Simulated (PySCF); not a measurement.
Two species compared at the same levels of theory.

First species: C8H14Si.
Atom-mapped SMILES: `[CH2:1]=[CH:2][CH2:3][C:4]1=[CH:5][C@@H:6]([CH3:7])[SiH2:8][CH2:9]1` (hydrogens: H10, H11 on C1; H12 on C2; H13, H14 on C3; H15 on C5; H16 on C6; H17, H18, H19 on C7; H20, H21 on Si8; H22, H23 on C9)

Geometry (GFN2-xTB, Å), atoms numbered from 1 in this order:
```xyz
23
C8H14Si angstrom
C      3.5353   -0.4811    0.9327
C      2.5394   -0.6656    0.0869
C      1.8385    0.4321   -0.6553
C      0.3825    0.4731   -0.2779
C     -0.6110    0.1332   -1.0853
C     -2.0299    0.1829   -0.5916
C     -2.6926   -1.1893   -0.7193
Si    -1.8595    0.8171    1.2073
C      0.0414    0.9099    1.1219
H      3.9309    0.5010    1.1380
H      4.0043   -1.3005    1.4511
H      2.1565   -1.6609   -0.1018
H      1.9294    0.2527   -1.7304
H      2.3095    1.3905   -0.4201
H     -0.4400   -0.1968   -2.1015
H     -2.5948    0.8809   -1.2197
H     -2.6782   -1.5310   -1.7540
H     -2.1675   -1.9234   -0.1120
H     -3.7273   -1.1468   -0.3860
H     -2.3465   -0.1464    2.1982
H     -2.4981    2.1212    1.4116
H      0.5435    0.2598    1.8410
H      0.4295    1.9143    1.3007
```

Second species: C6H9NOSi.
Numbering: `[O:1]=[CH:2][NH:3][C:4]1=[CH:5][SiH2:6][CH:7]=[CH:8][CH2:9]1` (hydrogens: H10 on C2; H11 on N3; H12 on C5; H13, H14 on Si6; H15 on C7; H16 on C8; H17, H18 on C9)

Structure used (GFN2-xTB), in Å, numbered top down from 1:
```
atom  x, y, z in Å
O1     3.1502    0.9250    0.3239
C2     2.9755   -0.2663    0.3449
N3     1.8013   -0.9369    0.2671
C4     0.4843   -0.4500    0.1415
C5    -0.5140   -1.3340    0.0831
Si6   -2.3059   -0.8416   -0.0836
C7    -2.1664    1.0210   -0.1244
C8    -0.9996    1.6471   -0.0439
C9     0.3584    1.0390    0.0874
H10    3.8194   -0.9798    0.4370
H11    1.8536   -1.9468    0.3015
H12   -0.2604   -2.3864    0.1353
H13   -3.0966   -1.3143    1.0636
H14   -2.8932   -1.3822   -1.3195
H15   -3.0611    1.6219   -0.2166
H16   -0.9599    2.7322   -0.0708
H17    0.8307    1.4546    0.9859
H18    0.9750    1.4038   -0.7430
```

Levels: PBE0/pcSseg-1 for HOMO energy, LUMO energy and HOMO–LUMO gap. Geometries: GFN2-xTB. Each species is one conformer at its optimised geometry, gas phase, non-relativistic unless stated. Electronic properties by PySCF.

The conformers computed, where there is a choice (atom-mapped SMILES and torsion angles):
- `[O:1]=[CH:2][NH:3][C:4]1=[CH:5][SiH2:6][CH:7]=[CH:8][CH2:9]1`: O1–C2–N3–C4 0°, C2–N3–C4–C5 180°

The conformers of `C=CCC1=C[C@@H](C)[SiH2]C1` aren't listed.

Values for the first species:

- HOMO energy: -6.88 eV
- LUMO energy: 0.12 eV
- HOMO–LUMO gap: 7.00 eV

**Question.** Estimate the same properties for the second species, and the change in each.

**Answer.** 
```csv
property,first,second,second less first
HOMO energy,-6.88 eV,-6.84 eV,+0.04 eV
LUMO energy,0.12 eV,-0.56 eV,-0.68 eV
HOMO–LUMO gap,7.00 eV,6.28 eV,-0.72 eV
```

Cost: of two timed runs behind this (PBE0/pcSseg-1 NMR shielding; inputs of 18 to 23 atoms), the shorter needed 65 s of wall time and the longer 1.9 min, on one thread of Arm Neoverse N1. The hosts were shared with other jobs.
